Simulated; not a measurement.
Be₁₁O₁₁ (started as a model of: (BeO)11 cage of four- and six-membered rings) was relaxed with r2SCAN-D4 (def2-SVP) in these states: charge +1 doublet, neutral singlet. The geometries follow in no particular order.

A:

```csv
atom,x (Å),y (Å),z (Å)
Be1,-2.044,-1.858,0.346
O2,-0.597,-2.155,0.886
Be3,-0.214,-2.139,-0.704
O4,-1.711,-2.088,-1.233
Be5,-2.154,-0.557,-1.369
O6,-2.668,-0.411,0.193
Be7,-1.868,0.680,0.915
O8,-0.619,0.313,1.900
Be9,0.184,-1.062,1.683
O10,1.716,-0.890,1.432
Be11,2.074,-0.888,-0.165
O12,0.941,-1.204,-1.199
Be13,0.378,0.121,-1.884
O14,-1.187,0.477,-1.937
Be15,-0.703,1.776,-1.138
O16,-1.174,2.000,0.339
Be17,0.022,1.714,1.361
O18,0.854,1.594,-1.455
Be19,2.353,0.547,1.383
O20,2.930,0.451,-0.139
Be21,1.953,1.688,-0.401
O22,1.535,1.889,1.185
```

B:

| atom | x (Å) | y (Å) | z (Å) |
| --- | --- | --- | --- |
| Be1 | 2.359 | 1.207 | -0.632 |
| O2 | 2.254 | -0.348 | -0.751 |
| Be3 | 2.052 | -0.187 | 0.857 |
| O4 | 2.479 | 1.327 | 0.983 |
| Be5 | 1.152 | 2.161 | 0.770 |
| O6 | 1.205 | 2.254 | -0.872 |
| Be7 | -0.033 | 1.567 | -1.474 |
| O8 | -0.047 | 0.090 | -2.083 |
| Be9 | 0.968 | -0.934 | -1.435 |
| O10 | 0.374 | -2.237 | -0.790 |
| Be11 | 0.178 | -2.069 | 0.818 |
| O12 | 0.812 | -0.841 | 1.571 |
| Be13 | -0.294 | 0.254 | 1.885 |
| O14 | -0.155 | 1.800 | 1.487 |
| Be15 | -1.484 | 1.464 | 0.648 |
| O16 | -1.534 | 1.546 | -0.889 |
| Be17 | -1.537 | 0.057 | -1.505 |
| O18 | -1.831 | 0.117 | 1.453 |
| Be19 | -1.183 | -2.351 | -0.706 |
| O20 | -1.336 | -2.504 | 0.904 |
| Be21 | -2.171 | -1.176 | 0.702 |
| O22 | -2.230 | -1.196 | -0.943 |

Q: Judge from the bond lengths which geometry belongs to which state (an estimate).

A: A is the charge +1 doublet (Be1–Be5 2.156 Å, Be19–Be21 2.156 Å, Be7–Be17 2.201 Å); B is the neutral singlet (Be1–Be5 2.082 Å, Be19–Be21 2.082 Å, Be7–Be17 2.132 Å).

At r2SCAN-D4/def2-SVP the gap within one spin of the relaxed charge 1 doublet nearly closes, so an electron or hole may be smeared out by delocalisation error.

Run times: of two timed runs behind this (r2SCAN-D4/def2-SVP relaxation; inputs of 22 atoms), the shorter needed 27 s of wall time and the longer 93 s, on 4 threads of Intel Xeon Platinum 8488C. Launch command: `dft run in.yaml --threads 4 --pin off --events-out ev --progress --plain --max-ram 9574MiB`. The hosts were shared with other jobs. The program was a development build.
